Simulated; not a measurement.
Reaction (formal exchange of groups at a C–Al bond): `[CH3][AlH][S]CF` + `CSC=O` → `CCSC=O` + `FC[S][AlH2]`

Calculated with an electronic-structure code (gas phase, PBE0-D4/def2-TZVP geometries, no zero-point term in ΔE). CCSD(T)/CBS is the MP2 limit (def2-TZVPP, def2-QZVPP) plus CCSD(T) − MP2 in def2-TZVPP, frozen cores. DFT in def2-TZVPP. Each species was taken in one conformer, which may not be the lowest. Close contacts that the SMILES don't draw, and that count in the energies: Al···F 2.00 Å in `FC[S][AlH2]`.

`[CH3][AlH][S]CF`:

Cartesian coordinates in Å:
```
C 0.773 2.322 -0.333
Al -0.027 0.650 0.250
S 0.671 -1.231 -0.630
C -0.521 -2.377 0.101
F -1.685 -2.426 -0.628
H 0.020 2.966 -0.798
H 1.576 2.170 -1.056
H 1.180 2.878 0.517
H -1.144 0.501 1.366
H -0.070 -3.371 0.090
H -0.773 -2.082 1.121
```

`CSC=O`:

```xyz
8

C     0.835   -0.719   -0.452
S    -0.685    0.089   -0.961
C    -1.088    0.914    0.530
O    -0.449    0.875    1.544
H     1.571    0.025   -0.150
H     1.200   -1.278   -1.313
H     0.640   -1.396    0.378
H    -2.025    1.490    0.424
```

`CCSC=O`:

```xyz
11

C     0.841    0.210   -1.157
C     0.644   -0.650    0.074
S     0.171    0.296    1.539
C    -1.553    0.441    1.269
O    -2.166   -0.015    0.344
H     1.152   -0.412   -2.001
H     1.608    0.968   -0.992
H    -0.088    0.710   -1.431
H     1.561   -1.172    0.355
H    -0.140   -1.393   -0.081
H    -2.030    1.018    2.083
```

`FC[S][AlH2]`:

Z-matrix (Å, degrees):
```
C
S 1 1.779
F 1 1.478 2 106.4
H 1 1.088 2 114.1 3 -114.6
H 1 1.089 2 114.9 3 113.8
Al 2 2.270 1 79.5 3 -12.7
H 6 1.580 2 117.1 1 112.9
H 6 1.582 2 117.3 1 -86.7
```

(1) Is it downhill or uphill in electronic energy at CCSD(T)/CBS, and by how much? (An estimate is asked.)

(2) What do these levels give: PBE0, HF/def2-TZVPP, CCSD/def2-TZVPP, HF/def2-QZVPP, HF/CBS(def2), CCSD/CBS(def2)? (An estimate is asked.)

Largest T1 diagnostic among the species: 0.016.

## Answers

(1) Computed: Uphill: ΔE = +0.34 eV.

(2) Computed: PBE0 0.45, HF/def2-TZVPP 0.39, CCSD/def2-TZVPP 0.34, HF/def2-QZVPP 0.38, HF/CBS(def2) 0.38, CCSD/CBS(def2) 0.35 eV.

In def2-TZVPP, CCSD(T) changes the Hartree–Fock value by −0.07 eV (the triples alone add −0.02 eV) and MP2 changes it by −0.06 eV. The D4 term adds −0.05 eV with B3LYP and −0.02 eV with PBE0; it sums over pairs of atoms, weighted by their polarisabilities, and B3LYP, whose exchange is more repulsive, gets the larger term.

B3LYP here is the variant with VWN-RPA as its local correlation; programs differ in this.

Wall-clock times of runs on species here (8 to 11 atoms): PBE0-D4/def2-TZVPP single point (4 runs), 1.2 to 3 s each; MP2/def2-QZVPP single point (4 runs), 7 to 21 s each; PBE0-D4/def2-TZVP relaxation (4 runs), 13 to 42 s each; CCSD(T)/def2-TZVPP single point (4 runs), 21 s to 2.3 min each; PBE0-D4/def2-TZVP vibrational analysis (3 runs), 44 s to 2 min each. They ran on 2 to 4 threads of various AMD EPYC and Arm Neoverse processors. The hosts were shared, and the program was a development build.
